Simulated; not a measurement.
Ionisation ladder of curium, from Cm to Cm21+. Each ion is in the ground configuration listed by NIST, and IE = E(next ion) - E(this ion). Calculated with a radial shooting solver on a logarithmic mesh with Libxc functionals: scalar-relativistic Kohn-Sham, exchange-only LDA, spin-polarised, spherical densities, point nucleus; open shells are filled with parallel spins first (spin-orbit coupling, left out, can overturn this in heavy ions).

species       configuration  IE, Delta-SCF (eV)  -e(HOMO) (eV)     HOMO  IE, NIST (eV)       kind  error (eV)
Cm         [Rn] 5f7 6d1 7s2               4.939          1.820    6d up          5.992       exp.      -1.053
Cm+            [Rn] 5f7 7s2              12.081          9.437  7s down           12.4  semi-emp.      -0.319
Cm2+               [Rn] 5f8              19.864         13.404  5f down           20.1  semi-emp.      -0.236
Cm3+               [Rn] 5f7              38.556         30.971    5f up           37.7  semi-emp.      +0.856
Cm4+               [Rn] 5f6              54.482         46.266    5f up             51     theory      +3.482
Cm5+               [Rn] 5f5              71.549         62.789    5f up             69     theory      +2.449
Cm6+               [Rn] 5f4              104.77         80.379    5f up             97     theory        +7.8
Cm7+           [Hg] 5f5 6p4              108.23         94.153    5f up            112     theory        -3.8
Cm8+           [Hg] 5f5 6p3              129.11         110.63    5f up            128     theory        +1.1
Cm9+           [Hg] 5f5 6p2              137.19         127.16    5f up            144     theory        -6.8
Cm10+          [Hg] 5f4 6p2              157.75         147.32    5f up            167     theory        -9.3
Cm11+          [Hg] 5f3 6p2              179.05         168.27    5f up            190     theory       -10.9
Cm12+          [Hg] 5f2 6p2              201.07         189.34    6p up            213     theory       -11.9
Cm13+          [Hg] 5f1 6p2              215.98         207.93    6p up            235     theory       -19.0
Cm14+          [Hg] 5f1 6p1              232.35         224.34    6p up            253     theory       -20.6
Cm15+              [Hg] 5f1              262.40         250.52    5f up            272     theory        -9.6
Cm16+                  [Hg]              315.51         306.38       6s            311     theory        +4.5
Cm17+    [Xe] 4f14 5d10 6s1              336.46         327.20    6s up            332     theory        +4.5
Cm18+        [Xe] 4f14 5d10              464.02         449.93       5d            460     theory        +4.0
Cm19+         [Xe] 4f14 5d9              493.06         478.82  5d down            489     theory        +4.1
Cm20+         [Xe] 4f14 5d8              522.42         508.05  5d down            518     theory        +4.4
Cm21+         [Xe] 4f14 5d7              552.06         537.57  5d down            550     theory        +2.1

Reference values: NIST Atomic Spectra Database (exp. = measured, semi-emp. = semi-empirical, theory = theoretical value adopted there). Errors are taken from the NIST values before rounding. The ionisation energy per charge of the ion left behind rises most, in proportion, at Cm3+ ([Rn] 5f7), from 6.621 to 9.639 eV. Against the entries that are not theoretical the mean signed error is -4.8 % and the largest -17.6 %. Open shells are spherical and high-spin; term and fine-structure splittings are not resolved. Spin-orbit splitting is averaged out at the scalar-relativistic level.

Run times: 23 timed runs behind this took 0.38 to 0.51 s of wall time each (median 0.45 s), on one thread (processor not recorded).
